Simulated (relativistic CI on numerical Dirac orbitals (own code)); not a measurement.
**Line list: Forbidden lines, Es79+**

Calculated at this level of theory: Dirac-Coulomb-Breit CI, separate exchange-only KLI orbitals for each configuration, model QED, unscaled Slater integrals (own radial code, finite nucleus).

Configurations in the expansion (outside the closed core [Ne]): 3s²3p⁶3d², 3s²3p⁵3d³, 3s3p⁶3d³, 3s²3p⁶3d4s, 3s²3p⁶3d4p, 3s²3p⁶3d4d, 3s²3p⁵3d²4s, 3s²3p⁶3d4f, 3s²3p⁵3d²4p, 3s²3p⁶4s², 3s²3p⁵3d²4d, 3p⁶3d⁴, 3p⁵3d⁵, 3p⁵3d⁴4s. Double excitations out of closed p, d and f shells are left out; levels of such configurations are missing from the list, as are those of other unlisted configurations, and high levels can miss mixing partners. These lack a partner that the ground configuration has and come out too high: 3s²3p⁵3d²4p, 3s²3p⁵3d²4d.

```tsv
λ vac (nm)	Lower	Upper	Type	A (s⁻¹)	gf	Branching (%)
0.84620	3s²3p⁵3d³ ³I°7 [40]	3s²3p⁵3d³ ³I°6 [105]	M1	1.51e+10	2.11e-03	52.2
0.84900	3s²3p⁵3d³ ⁵G°6 [38]	3s²3p⁵3d³ ³G°5 [100]	M1	1.22e+10	1.45e-03	34.6
0.85148	3s²3p⁵3d³ ⁵G°5 [37]	3s²3p⁵3d³ ⁵G°4 [98]	M1	6.36e+09	6.22e-04	7.0
0.85218	3s²3p⁵3d³ ¹G°4 [51]	3s²3p⁵3d³ ³G°3 [107]	M1	9.70e+09	7.39e-04	2.4
0.85309	3s²3p⁵3d³ ³P°1 [44]	3s²3p⁵3d³ ³P°0 [102]	M1	5.22e+09	5.69e-05	17.9
0.85618	3s²3p⁵3d³ ³G°5 [41]	3s²3p⁵3d³ ³G°5 [100]	M1	3.53e+09	4.27e-04	10.0
0.85740	3s²3p⁵3d³ ³H°6 [48]	3s²3p⁵3d³ ³I°6 [105]	E2	7.60e+08	1.09e-04	2.6
0.85740	3s²3p⁵3d³ ³H°6 [48]	3s²3p⁵3d³ ³I°6 [105]	M1	7.85e+09	1.13e-03	27.1
0.85925	3s²3p⁵3d³ ³G°5 [71]	3s²3p⁵3d³ ³F°4 [128]	M1	6.36e+09	6.34e-04	8.7
0.86149	3s²3p⁵3d³ ³G°5 [41]	3s²3p⁵3d³ ⁵G°4 [98]	M1	5.60e+09	5.61e-04	6.2
0.86190	3s²3p⁵3d³ ³D°3 [73]	3s²3p⁵3d³ ³F°4 [128]	M1	3.68e+09	3.69e-04	5.0
0.86375	3s²3p⁵3d³ ³D°1 [52]	3s²3p⁵3d³ ³P°0 [102]	M1	1.07e+10	1.20e-04	36.8
0.86525	3s²3p⁵3d³ ³F°4 [47]	3s²3p⁵3d³ ³G°5 [100]	M1	1.27e+09	1.57e-04	3.6
0.86544	3s²3p⁵3d³ ³H°6 [48]	3s²3p⁵3d³ ³G°5 [100]	M1	1.36e+09	1.68e-04	3.9
0.87068	3s²3p⁵3d³ ³F°4 [47]	3s²3p⁵3d³ ⁵G°4 [98]	M1	2.45e+09	2.51e-04	2.7
0.87490	3s²3p⁵3d³ ³G°3 [55]	3s²3p⁵3d³ ³P°2 [101]	M1	4.18e+09	2.40e-04	2.0
0.87932	3s²3p⁵3d³ ¹H°5 [58]	3s²3p⁵3d³ ³I°6 [105]	E2	6.63e+08	9.99e-05	2.3
0.87932	3s²3p⁵3d³ ¹H°5 [58]	3s²3p⁵3d³ ³I°6 [105]	M1	2.52e+09	3.79e-04	8.7
0.88384	3s²3p⁵3d³ ¹D°2 [57]	3s²3p⁵3d³ ³P°2 [101]	M1	5.88e+09	3.44e-04	2.9
0.88778	3s²3p⁵3d³ ¹H°5 [58]	3s²3p⁵3d³ ³G°5 [100]	M1	3.28e+09	4.26e-04	9.3
0.88861	3s²3p⁵3d³ ³F°4 [56]	3s²3p⁵3d³ ⁵G°4 [98]	M1	2.00e+09	2.13e-04	2.2
0.89158	3s²3p⁵3d³ ³F°4 [77]	3s²3p⁵3d³ ³F°4 [128]	M1	8.58e+09	9.21e-04	11.8
0.89675	3s²3p⁵3d³ ³S°1 [63]	3s²3p⁵3d³ ³P°0 [102]	M1	8.28e+09	9.99e-05	28.4
0.89779	3s²3p⁵3d³ ³S°1 [63]	3s²3p⁵3d³ ³P°2 [101]	M1	4.19e+09	2.53e-04	2.0
0.90385	3s²3p⁵3d³ ¹G°4 [65]	3s²3p⁵3d³ ³G°5 [100]	M1	2.29e+09	3.08e-04	6.5
0.90557	3s²3p⁵3d³ ³F°3 [62]	3s²3p⁵3d³ ⁵G°4 [98]	M1	2.81e+09	3.11e-04	3.1
4.1366	3s²3p⁶3d² ³F3 [3]	3s²3p⁶3d² ³F4 [11]	M1	2.13e+08	4.92e-04	75.8
4.1552	3s²3p⁶3d² ³P2 [4]	3s²3p⁶3d² ¹D2 [12]	M1	1.74e+08	2.25e-04	60.2
4.2698	3s²3p⁵3d³ ⁵F°3 [14]	3s²3p⁵3d³ ⁵F°4 [36]	M1	2.18e+08	5.36e-04	2.9
4.2999	3s²3p⁶3d² ³F2 [1]	3s²3p⁶3d² ³F3 [3]	M1	2.19e+08	4.25e-04	100.0
```

Terms are leading LS components. Brackets give the number of a level in order of energy, since labels repeat. The list gives strong lines, with weight on those to low levels, among the lowest 200 of 1552 levels, so that lines to higher ones, which can be the strongest, are missing. Levels whose partners in the same complex of configurations lie outside the list can be far off, and so can their lines. Rates are taken at the computed energies, electric ones in the length gauge.

At this charge energies of transitions that change n are usually good to better than 1 %, and those within a shell (Δn = 0) to a few per cent.

LS names give the leading component of a level, which can be under half, so a name can repeat, a term be missing and a line seem to break the LS rules.

The calculation behind this took 1.4 s of wall time on one thread of Intel Xeon Platinum 8375C (Ice Lake). The host was shared, so the time is rough.
